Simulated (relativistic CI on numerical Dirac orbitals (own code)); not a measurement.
# Sensitivity of the levels of Ds IV to α and to the nuclear radius

Calculated at this level of theory: Dirac-Coulomb-Breit CI, orbitals from a KLI potential per configuration, valence Slater integrals scaled by 0.85, P86 correlation energy added to each configuration, derivatives by finite differences, QED left out (own radial code, finite nucleus).

CI space (outside the closed core [Rn] 5f14): 6d⁵7s², 6d⁶7s, 6d⁷, 6d⁵7s7p, 6d³7s²7p², 6d⁶8s, 6d⁵8s², 6d³7s²8s². Levels of other configurations are missing.

With x = (α/α₀)² − 1 an excitation energy changes as ω = ω₀ + qx; K = 2q/ω₀ is the relative enhancement. Terms are leading LS components, so labels can repeat. The field-shift factor is F = δν/δ⟨r²⟩ for the transition from the lowest level.

Lowest level 6d⁶7s ⁶D9/2.

| Level | ω₀ (cm⁻¹) | q (cm⁻¹) | F (GHz/fm²) |
| --- | --- | --- | --- |
| 6d⁶7s ⁴P5/2 | 3357.5 | -28340 | 178 |
| 6d⁷ ²P3/2 | 5848.4 | 47760 | -329 |
| 6d⁷ ⁴F9/2 | 6202.4 | 84460 | -564 |
| 6d⁶7s ⁶D7/2 | 10582.5 | -17990 | 165 |
| 6d⁷ ²D5/2 | 12048.6 | 20520 | -117 |
| 6d⁶7s ⁶D3/2 | 15717.5 | 9205 | 28.5 |
| 6d⁶7s ⁶D1/2 | 16061.8 | -20920 | 221 |
| 6d⁶7s ²G7/2 | 19033.0 | 5337 | 77.4 |
| 6d⁷ ⁴F7/2 | 19980.3 | 69740 | -429 |
| 6d⁷ ⁴P3/2 | 20580.2 | 39450 | -191 |
| 6d⁶7s ⁶D9/2 | 22495.0 | -538.9 | 79.5 |
| 6d⁶7s ⁶D5/2 | 23202.6 | -5563 | 148 |
| 6d⁷ ⁴P1/2 | 23439.6 | 38790 | -179 |
| 6d⁷ ²F5/2 | 26862.3 | -20630 | 206 |
| 6d⁷ ²G9/2 | 28401.3 | 79070 | -442 |
| 6d⁶7s ⁴G11/2 | 28409.9 | -29090 | 274 |
| 6d⁵7s² ⁶S5/2 | 28433.0 | -44350 | 343 |
| 6d⁷ ²F7/2 | 28597.0 | -7643 | 132 |
| 6d⁶7s ⁴D5/2 | 30132.9 | 8227 | 24.9 |
| 6d⁶7s ⁴H13/2 | 30437.6 | -20430 | 219 |
| 6d⁷ ⁴F3/2 | 31388.8 | 36300 | -175 |
| 6d⁷ ²H11/2 | 31949.9 | 82570 | -456 |
| 6d⁶7s ⁴D7/2 | 32015.4 | -8174 | 147 |

Correlation outside the listed configurations is missing or only estimated: errors of thousands of cm⁻¹ between configurations and terms are usual at this charge. Rates and lifetimes follow the computed energies and can be off by large factors. The fine structure of a lone outer electron comes out too small, for d and f at times inverted, and misplaced configurations move strength between like terms.

Task: Which transition from the lowest level has the largest |K|?

Result: 6d⁷ ⁴F9/2 at 6202.4 cm⁻¹, K = 27.2.
